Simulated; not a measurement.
Consider the ligand exchange at a Ge–C bond: `B[C](F)(Cl)[GeH3]` + `[NH2][GeH3]` → `[GeH3][NH][GeH3]` + `BC(F)Cl`.

Gas-phase electronic energies from the program, PBE0-D4/def2-TZVP geometries. CBS: MP2 limit from def2 TZ/QZ plus the TZ coupled-cluster correction, frozen cores. Functionals use def2-TZVPP. B3LYP here is the variant with VWN-RPA as its local correlation; programs differ in this. For Ge outer-core shells are correlated without core-valence functions, which leaves a few kJ/mol of doubt a bond. Scalar relativity is left out up to krypton. Close contacts that the SMILES don't draw, and that count in the energies: Cl···B 2.11 Å in `B[C](F)(Cl)[GeH3]`; Cl···B 2.15 Å in `BC(F)Cl`.

```csv
level,ΔE (kcal/mol)
PBE0-D4,-6.2
ωB97X-V,-7.1
ωB97M-V,-6.4
PBE0,-6.5
B3LYP,-7.2
CCSD(T)/def2-TZVPP,-7.4
HF/def2-QZVPP,-11.8
SCS-MP2/def2-QZVPP,-8.2
```

Question: What does CCSD(T)/CBS give? (An estimate is asked.)

Answer: Computed: -6.7 kcal/mol. The listed levels differ from it by 0.5, -0.4, 0.3, 0.2, -0.5, -0.7, -5.1, -1.5 kcal/mol.

Largest T1 diagnostic among the species: 0.013.

From PBE to PBE0 (25 % exact exchange), in def2-TZVPP and without D4, ΔE moves by −1.4 kcal/mol. In def2-TZVPP, CCSD(T) changes the Hartree–Fock value by +4.3 kcal/mol (the triples alone add +0.7 kcal/mol) and MP2 changes it by +4.0 kcal/mol.

CCSD(T)/CBS has its own doubt, a few kJ/mol and more with outer-core shells, so smaller differences from it don't rank the levels.

Wall-clock times of runs on species here (7 to 10 atoms): PBE0-D4/def2-TZVPP single point (4 runs), 1.4 to 4 s each; wB97X-V/def2-TZVPP single point (4 runs), 4.2 to 10 s each; PBE0-D4/def2-TZVP relaxation (4 runs), 9 to 43 s each; PBE0-D4/def2-TZVP vibrational analysis (3 runs), 38 to 94 s each. They ran on 2 to 4 threads of Arm Neoverse V1 or Arm Neoverse V2 (where recorded). Some hosts were shared, and the program was a development build.
